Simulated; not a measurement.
All-electron atom: Db in [Rn] 5f14 6d3 7s2. Calculated with a radial shooting solver on a logarithmic mesh with Libxc functionals: scalar-relativistic Kohn-Sham, revPBE, spin-unpolarised, spherical densities, finite nucleus; Fermi nuclear charge, rms radius 5.96 fm (estimated from 0.836 A^(1/3) + 0.57 fm).

Normalised radial functions P(r) = r R(r), r in bohr:

```
   r/bohr * 7s (the largest magnitude, 0.642, reaches the edge; | marks zero)
 0.001546                             | *
 0.001829                             | *
 0.002163                             | *
 0.002559                             | *
 0.003027                             | *
 0.003581                             | *
 0.004236                             | *
 0.005011                             | *
 0.005927                             | *
 0.006956                             | *
 0.008228                             |*
 0.009733                             |*
  0.01151                             *
  0.01362                            *|
  0.01611                            *|
  0.01906                           * |
  0.02255                          *  |
  0.02667                          *  |
  0.03155                          *  |
  0.03732                           * |
  0.04415                            *|
  0.05222                             *
  0.06178                             | *
  0.07308                             |   *
  0.08645                             |   *
   0.1023                             |   *
    0.121                             |*
   0.1431                           * |
   0.1693                        *    |
   0.2002                       *     |
   0.2369                         *   |
   0.2802                             *
   0.3315                             |    *
   0.3921                             |       *
   0.4638                             |      *
   0.5487                             |  *
   0.6491                        *    |
   0.7678                  *          |
   0.9083                *            |
    1.074                   *         |
    1.271                           * |
    1.492                             |      *
    1.764                             |                *
    2.087                             |                       *
    2.469                             |                          *
    2.921                             |                          *
    3.455                             |                      *
    4.087                             |                 *
    4.835                             |           *
    5.719                             |       *
    6.765                             |   *
    8.003                             | *
    9.467                             |*
     11.2                             *
    13.25                             *
    15.67                             *
    18.54                             *
```

7s: eigenvalue -6.315 eV, 6 radial nodes at r = 0.0118, 0.0505, 0.131, 0.283, 0.585, 1.32 bohr, <r> = 3.13 bohr, 90 % of the charge inside 4.61 bohr.

Time and hardware: the run behind this took 0.27 s on one thread (processor not recorded).
